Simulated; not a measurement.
Reactions of C₄H₉ClGeO, SMILES `CC(C)(C)[O][Ge][Cl]`.

Gas-phase electronic energies from the program, PBE0-D4/def2-TZVP geometries. CCSD(T)/CBS adds triple-zeta CCSD(T) − MP2 to the extrapolated MP2 energy (def2 sets, frozen cores). This one scheme is used for every species. Functionals use def2-TZVPP. Elements past krypton have def2 core potentials. For Ge, Sn outer-core shells are correlated without core-valence functions, which leaves a few kJ/mol of doubt a bond. Scalar relativity is left out up to krypton. One conformer a species, not always the lowest.

```csv
reaction,ωB97X-V (kcal/mol),r2SCAN-D4 (kcal/mol),CCSD(T)/CBS(def2) (kcal/mol)
`CC(C)(C)[O][Ge][Cl]` + `CC(C)[O][Ge][F]` → `CC(C)[O][Ge][Cl]` + `CC(C)(C)[O][Ge][F]`,0.0,0.0,0.0
`CC(C)(C)[O][Ge][Cl]` + `CCCCO` → `CCCCOC(C)(C)C` + `[OH][Ge][Cl]`,-3.1,-2.7,-2.2
`CC(C)(C)[O][Ge][Cl]` + `B1CN1` → `CN1BC1` + `CC(C)[O][Ge][Cl]`,6.4,6.3,7.4
`CC(C)(C)[O][Ge][Cl]` + `C[CH]1[CH2][AlH]1` → `C[CH]1[CH2][Al]1[CH3]` + `CC(C)[O][Ge][Cl]`,-6.8,-8.0,-6.6
`CC(C)(C)[O][Ge][Cl]` + `C[CH2][Ge][F]` → `C[CH2][Ge][Cl]` + `CC(C)(C)[O][Ge][F]`,-3.1,-3.1,-3.2
`CC(C)(C)[O][Ge][Cl]` + `C[N](C)[Ge][F]` → `C[N](C)[Ge][Cl]` + `CC(C)(C)[O][Ge][F]`,-1.6,-1.4,-1.8
`CC(C)(C)[O][Ge][Cl]` + `[F][Ge][Cl]` → `[Cl][Ge][Cl]` + `CC(C)(C)[O][Ge][F]`,-0.7,-0.7,-0.7
`CC(C)(C)[O][Ge][Cl]` + `[OH][SnH]([Cl])[Cl]` → `C[O][SnH]([Cl])[Cl]` + `CC(C)[O][Ge][Cl]`,15.9,16.5,17.3
`CC(C)(C)[O][Ge][Cl]` + `BO[SiH2]S` → `BO[SiH2]SC` + `CC(C)[O][Ge][Cl]`,6.4,6.2,7.1
`CC(C)(C)[O][Ge][Cl]` + HCl → `CC(C)(C)Cl` + `[OH][Ge][Cl]`,-5.4,-5.8,-5.5
```

Largest T1 diagnostic: 0.015, for `C[N](C)[Ge][F]`.

Wall-clock times of runs on species here (2 to 27 atoms): PBE0-D4/def2-TZVPP single point (23 runs), 0.2 to 12 s each on 2 to 4 threads, plus one NVIDIA H100 GPU for 5 of the runs; PBE0-D4/def2-TZVP vibrational analysis (17 runs), 1.5 s to 8.3 min each on 2 to 4 threads, plus one NVIDIA H100 GPU for 2 of the runs. They ran on various AMD EPYC, Arm Neoverse and Intel Xeon processors (where recorded). Some hosts and some GPUs were shared, so the times are rough. The program was a development build.
